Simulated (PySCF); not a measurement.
## Telling isomers of C₄H₈O₂Si₂ apart by NMR

- GIAO PBE0/pcSseg-1 shieldings
- geometry: GFN2-xTB
- run in PySCF
- equivalent nuclei averaged, relativity neglected, a single conformation, gas phase

Chemical shifts δ = σref − σ; TMS for ¹H, ¹³C, all at this level. Where no couplings were computed, multiplicities follow the n + 1 count of equivalent neighbours, and m marks all less simple cases (inequivalent or close neighbours, rings, F or P nearby). Acid and N–H amide carbonyl carbons lie up to 10 ppm further downfield in solution (hydrogen bonding). Shifts are as computed. Against solution values, carbons near 30 ppm lie about +3 ppm off and those near 130 ppm about +5 ppm. Of 1211 compounds with measured shifts, 218 miss one by over three times the rms of a fit or turn the order of signals round; such compounds aren't used in these exercises. OH and NH positions are gas-phase values without hydrogen bonding to other molecules.

(1) Tabulate the signals of `O=C1OC[Si@H]1[SiH]1CC1`, `O=C(O)C#C[SiH2]C[SiH3]`, `C=C1O[SiH2]C=C[Si@@H]1O`, `[SiH3]O[SiH2]c1ccco1` and their relative energies.

(2) What is the quickest way to tell O=C1OC[Si@H]1[SiH]1CC1 from [SiH3]O[SiH2]c1ccco1?

(3) What is the quickest way to tell O=C(O)C#C[SiH2]C[SiH3] from [SiH3]O[SiH2]c1ccco1?

(4) What is the quickest way to tell O=C1OC[Si@H]1[SiH]1CC1 from C=C1O[SiH2]C=C[Si@@H]1O?

Answers

(1) 
```json
{"SMILES": "O=C1OC[Si@H]1[SiH]1CC1", "carbon types": "1×C 3×CH2", "δC": "180.1, 55.6, -1.6, -1.7", "δH": "5.53 (m, 1H), 4.17 (m, 1H), 4.01 (m, 1H), 2.63 (m, 1H), 0.95 (m, 1H), 0.89 (m, 1H), 0.58 (m, 1H), 0.54 (m, 1H)", "E rel. (kcal/mol)": "60.1"}
{"SMILES": "O=C(O)C#C[SiH2]C[SiH3]", "carbon types": "3×C 1×CH2", "δC": "157.6, 102.7, 98.6, -9.7", "δH": "6.35 (br s, 1H), 4.50 (t, 2H), 3.98 (t, 3H), 0.27 (m, 2H)", "E rel. (kcal/mol)": "52.7"}
{"SMILES": "C=C1O[SiH2]C=C[Si@@H]1O", "carbon types": "1×C 2×CH 1×CH2", "δC": "165.8, 160.4, 157.6, 114.6", "δH": "7.54 (m, 1H), 7.25 (m, 1H), 5.73 (br s, 1H), 5.28 (m, 1H), 5.12 (br s, 1H), 5.11 (m, 1H), 5.08 (m, 1H), 1.45 (br s, 1H)", "E rel. (kcal/mol)": "7.6"}
{"SMILES": "[SiH3]O[SiH2]c1ccco1", "carbon types": "1×C 3×CH", "δC": "157.2, 153.7, 128.7, 116.4", "δH": "7.86 (m, 1H), 7.26 (m, 1H), 6.78 (m, 1H), 5.58 (s, 2H), 5.33 (s, 3H)", "E rel. (kcal/mol)": "0.0"}
```

Energies are electronic energies at PBE0/pcSseg-1 on these geometries, without zero-point or thermal terms, each for the one conformer computed, which needn't be the lowest.

(2) Both give the same number of carbon signals, but DEPT or the intensities differ. The first has an sp3 CH2 bonded to O and Si at 55.6 ppm, the second an aromatic CH next to the ring oxygen at 153.7 ppm. Their most deshielded carbons lie at 180.1 and 157.2 ppm. In the proton spectra the most deshielded non-exchanging signals are 5.53 (m, 1H) and 7.86 (m, 1H).

(3) Both give the same number of carbon signals, but DEPT or the intensities differ. The first has an sp3 CH2 bonded to 2 Si at -9.7 ppm, the second an aromatic CH next to the ring oxygen at 153.7 ppm. Their most deshielded carbons lie at 157.6 and 157.2 ppm. In the proton spectra the most deshielded non-exchanging signals are 4.50 (t, 2H) and 7.86 (m, 1H).

(4) Both give the same number of carbon signals, but DEPT or the intensities differ. The first has a three-membered-ring carbon (CH2) at -1.6 ppm, the second an alkene CH at 160.4 ppm. Their most deshielded carbons lie at 180.1 and 165.8 ppm. In the proton spectra the most deshielded non-exchanging signals are 5.53 (m, 1H) and 7.54 (m, 1H).

Time and hardware: 4 timed runs behind this (PBE0/pcSseg-1 NMR shielding; inputs of 16 atoms) needed 21 to 80 s of wall time each, on one thread of various Arm Neoverse and Intel Xeon processors. The hosts were shared, so the times are rough.
